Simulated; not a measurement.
Th2+, 88 electrons, occupied as [Rn] 5f1 6d1.

All-electron calculation, scalar-relativistic Kohn-Sham, TASK exchange with Perdew-Wang LDA correlation, spin-unpolarised, spherical densities, finite nucleus; meta-GGA in the generalised Kohn-Sham scheme; Fermi nuclear charge, rms radius 5.7848 fm. Program: a radial shooting solver on a logarithmic mesh with Libxc functionals.

Energy parts (eV):
total: -719296.19
kinetic: 837511.92
electron-nucleus: -1812499.13
Hartree: 267941.45
exchange-correlation: -12250.43

Orbitals (lengths in bohr, moments of r in powers of bohr; <r^-3> diverges for s and p1/2; r(90%) holds 90 % of the orbital's charge):
| orbital | occ. | eigenvalue (eV) | <r^-3> | <1/r> | r(90%) | <r^2> |
|---|---|---|---|---|---|---|
| 1s | 2 | -110057.2 | - | 117.9 | 0.0261 | 0.0002788 |
| 2s | 2 | -20461.25 | - | 27.79 | 0.0925 | 0.004178 |
| 2p | 6 | -17136.05 | 43270 | 23.48 | 0.0898 | 0.003693 |
| 3s | 2 | -5151.425 | - | 10.27 | 0.225 | 0.02676 |
| 3p | 6 | -4220.243 | 10430 | 9.047 | 0.234 | 0.02847 |
| 3d | 10 | -3379.510 | 1179 | 8.409 | 0.220 | 0.02368 |
| 4s | 2 | -1310.605 | - | 4.471 | 0.475 | 0.1245 |
| 4p | 6 | -1004.741 | 2716 | 3.956 | 0.515 | 0.1445 |
| 4d | 10 | -685.3134 | 278.6 | 3.572 | 0.549 | 0.1584 |
| 4f | 14 | -342.6036 | 61.16 | 3.220 | 0.576 | 0.1612 |
| 5s | 2 | -298.4681 | - | 1.993 | 0.990 | 0.5478 |
| 5p | 6 | -204.4647 | 623.4 | 1.724 | 1.12 | 0.6967 |
| 5d | 10 | -102.1325 | 51.34 | 1.418 | 1.37 | 0.9932 |
| 6s | 2 | -58.1805 | - | 0.8436 | 2.23 | 2.743 |
| 6p | 6 | -35.1345 | 103.2 | 0.6823 | 2.72 | 4.027 |
| 5f | 1 | -12.3579 | 4.343 | 0.8343 | 2.63 | 3.222 |
| 6d | 1 | -12.2430 | 5.545 | 0.4659 | 4.19 | 8.883 |

The highest occupied level is 6d at -12.243 eV. Summed over all electrons, <r^2> = 62.41 bohr^2, which gives a Langevin (diamagnetic) susceptibility term of -49.4 x 10^-6 cm^3/mol. For comparison, the ionisation energy in NIST's Atomic Spectra Database is 18.32 eV (semi-empirical). In exact Kohn-Sham theory the highest level is minus the ionisation energy, but local and semilocal functionals leave it too shallow, through self-interaction and a potential that decays too fast; potentials with the right tail come closer. The electron density at the nucleus is 5.758e+06 e/bohr^3 (large components only). The density falls to 0.001 e/bohr^3 at r = 4.07 bohr.

Beside tabulated values, note that spin-unpolarised runs miss the spin-polarisation part of the exchange energy of open shells, and scalar-relativistic runs lack spin-orbit coupling.

The run behind this needed 0.24 s on one thread (processor not recorded).
